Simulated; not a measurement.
Results of a calculation; reference values are marked as such.
All-electron atom: neutral chromium in [Ar] 3d4 4s1 4f1 (not the ground configuration).

Level of theory: non-relativistic Kohn-Sham, PBEsol, spin-unpolarised, spherical densities, point nucleus (a radial shooting solver on a logarithmic mesh with Libxc functionals).

Energy parts (eV):
part                      energy
total                 -28373.477
kinetic                28346.805
electron-nucleus      -67230.694
Hartree                11786.075
exchange-correlation   -1275.663

Orbitals (lengths in bohr, moments of r in powers of bohr; r(max) is where P^2 peaks):
| orbital | occ. | eigenvalue (eV) | <r^4> | r(max) |
|---|---|---|---|---|
| 1s | 2 | -5837.798 | 0.00007828 | 0.04227 |
| 2s | 2 | -667.7016 | 0.01879 | 0.2463 |
| 2p | 6 | -569.1994 | 0.01436 | 0.1988 |
| 3s | 2 | -82.5547 | 1.461 | 0.7827 |
| 3p | 6 | -55.1299 | 2.085 | 0.7985 |
| 3d | 4 | -12.2878 | 11.81 | 0.8174 |
| 4s | 1 | -9.5667 | 154.3 | 2.507 |
| 4f | 1 | -0.4275 | 146900 | 16.72 |

The highest occupied level is 4f at -0.428 eV. The electron density at the nucleus is 9307 e/bohr^3. Summed over all electrons, <r^2> = 357.0 bohr^2, which gives a Langevin (diamagnetic) susceptibility term of -283 x 10^-6 cm^3/mol.

The calculation behind this took 0.14 s of wall time on one thread (processor not recorded).
